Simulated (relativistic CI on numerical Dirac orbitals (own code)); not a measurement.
**Line list: Electric-dipole lines, Fr26+**

These numbers are calculated, not measured: Dirac-Coulomb-Breit CI, orbitals from a KLI potential per configuration, model QED (radiative potential, 1s self-energy scaled to tabulated hydrogen-like ionisation energies), unscaled Slater integrals (own radial code, finite nucleus).

Configuration list (outside the closed core [Kr]): 4d¹⁰4f¹⁴5s, 4d¹⁰4f¹⁴5p, 4d¹⁰4f¹³5s², 4d¹⁰4f¹⁴5d, 4d¹⁰4f¹²5s5p², 4d¹⁰4f¹³5s5p, 4d¹⁰4f¹⁴5f, 4d¹⁰4f¹²5s²5p, 4d¹⁰4f¹³5p², 4d¹⁰4f¹⁴5g, 4d¹⁰4f¹²5s5d², 4d¹⁰4f¹²5s²5d, 4d¹⁰4f¹³5p5d, 4d¹⁰4f¹³5s5d, 4d¹⁰4f¹⁴6s, 4d¹⁰4f¹²5s5p5d, 4d¹⁰4f¹²5s5f², 4d¹⁰4f¹²5s²5f, 4d¹⁰4f¹³5d², 4d¹⁰4f¹³5p5f, 4d¹⁰4f¹⁴6p, 4d⁹4f¹⁴5s², 4d¹⁰4f¹³5s5f, 4d¹⁰4f¹³5s6s, 4d⁹4f¹³5s²5p, 4d¹⁰4f¹⁴6d, 4d⁹4f¹⁴5p², 4d¹⁰4f¹²5s5p5f, 4d¹⁰4f¹³5s6p, 4d⁹4f¹⁴5s5p, 4d¹⁰4f¹⁴6f, 4d⁹4f¹³5s5p², 4d¹⁰4f¹⁴7s, 4d¹⁰4f¹³5s5g, 4d¹⁰4f¹²5s5p5g, 4d⁹4f¹³5s²5d. Levels of other configurations are missing.

```tsv
λ vac (nm)	Lower	Upper	A (s⁻¹)	log gf	S velocity/length
8.4549	4d¹⁰4f¹³5s5p ⁴D7/2 [6]	4d¹⁰4f¹³5s5d ⁴F°7/2 [77]	3.32e+11	0.45	0.86
8.5003	4d¹⁰4f¹³5s5p ⁴D7/2 [6]	4d¹⁰4f¹³5s5d ²H°9/2 [75]	2.48e+11	0.43	0.86
8.5566	4d¹⁰4f¹³5s5p ⁴G5/2 [10]	4d¹⁰4f¹³5s5d ⁴H°7/2 [90]	3.85e+11	0.53	0.86
8.5979	4d¹⁰4f¹³5p² ²F°7/2 [28]	4d¹⁰4f¹³5p5d ²G9/2 [244]	6.77e+11	0.88	1.01
8.7022	4d¹⁰4f¹³5s5p ²G7/2 [12]	4d¹⁰4f¹³5s5d ²H°9/2 [96]	4.92e+11	0.75	0.86
8.7046	4d¹⁰4f¹³5s5p ⁴G9/2 [8]	4d¹⁰4f¹³5s5d ⁴H°11/2 [78]	5.35e+11	0.86	0.86
8.8285	4d¹⁰4f¹⁴5p ²P°1/2 [2]	4d¹⁰4f¹⁴5d ²D3/2 [20]	4.89e+11	0.36	0.98
10.856	4d¹⁰4f¹³5s² ²F°7/2 [3]	4d¹⁰4f¹³5s5p ²F7/2 [27]	3.47e+11	0.69	1.15
10.859	4d¹⁰4f¹³5s² ²F°5/2 [4]	4d¹⁰4f¹³5s5p ²F5/2 [32]	3.50e+11	0.57	1.14
11.027	4d¹⁰4f¹³5s² ²F°5/2 [4]	4d¹⁰4f¹³5s5p ²G7/2 [31]	3.23e+11	0.67	1.21
11.033	4d¹⁰4f¹³5s² ²F°7/2 [3]	4d¹⁰4f¹³5s5p ²G9/2 [26]	3.05e+11	0.75	1.21
11.081	4d¹⁰4f¹³5s² ²F°7/2 [3]	4d¹⁰4f¹³5s5p ²D5/2 [25]	2.05e+11	0.35	1.07
11.118	4d¹⁰4f¹³5s² ²F°5/2 [4]	4d¹⁰4f¹³5s5p ²D3/2 [30]	3.02e+11	0.35	1.07
11.147	4d¹⁰4f¹³5s5p ⁴D7/2 [6]	4d¹⁰4f¹³5p² ⁴F°9/2 [46]	1.53e+11	0.45	0.88
11.475	4d¹⁰4f¹⁴5s ²S1/2 [1]	4d¹⁰4f¹⁴5p ²P°3/2 [5]	2.04e+11	0.21	0.79
11.490	4d¹⁰4f¹³5s5p ²G7/2 [31]	4d¹⁰4f¹³5p² ²H°9/2 [187]	4.61e+11	0.96	0.85
11.522	4d¹⁰4f¹³5s5p ²G9/2 [26]	4d¹⁰4f¹³5p² ⁴G°11/2 [165]	4.23e+11	1.00	0.86
11.846	4d¹⁰4f¹³5s5p ²G9/2 [22]	4d¹⁰4f¹³5s5d ²H°11/2 [135]	2.37e+11	0.78	0.82
11.856	4d¹⁰4f¹³5s5p ⁴G11/2 [14]	4d¹⁰4f¹³5s5d ⁴H°13/2 [93]	2.50e+11	0.87	0.82
12.317	4d¹⁰4f¹⁴5p ²P°3/2 [5]	4d¹⁰4f¹⁴5d ²D5/2 [29]	2.42e+11	0.52	0.97
```

Terms are leading LS components. Brackets give the number of a level in order of energy, since labels repeat. The list gives strong lines, with weight on those to low levels, among the lowest 400 of 9264 levels, so that lines to higher ones, which can be the strongest, are missing. Levels whose partners in the same complex of configurations lie outside the list can be far off, and so can their lines. Rates are taken at the computed energies, electric ones in the length gauge. A velocity-to-length ratio far from 1 marks an uncertain rate.

At this charge transitions that keep the count of f electrons are usually good to a few per cent. Levels that differ in their count of f electrons can be misplaced by several ten thousand cm⁻¹, since the correlation energy of f electrons is missing or only estimated; rates across such gaps can be off by orders of magnitude.

LS names give the leading component of a level, which can be under half, so a name can repeat, a term be missing and a line seem to break the LS rules.

The calculation behind this took 15 s of wall time on one thread (processor not recorded).
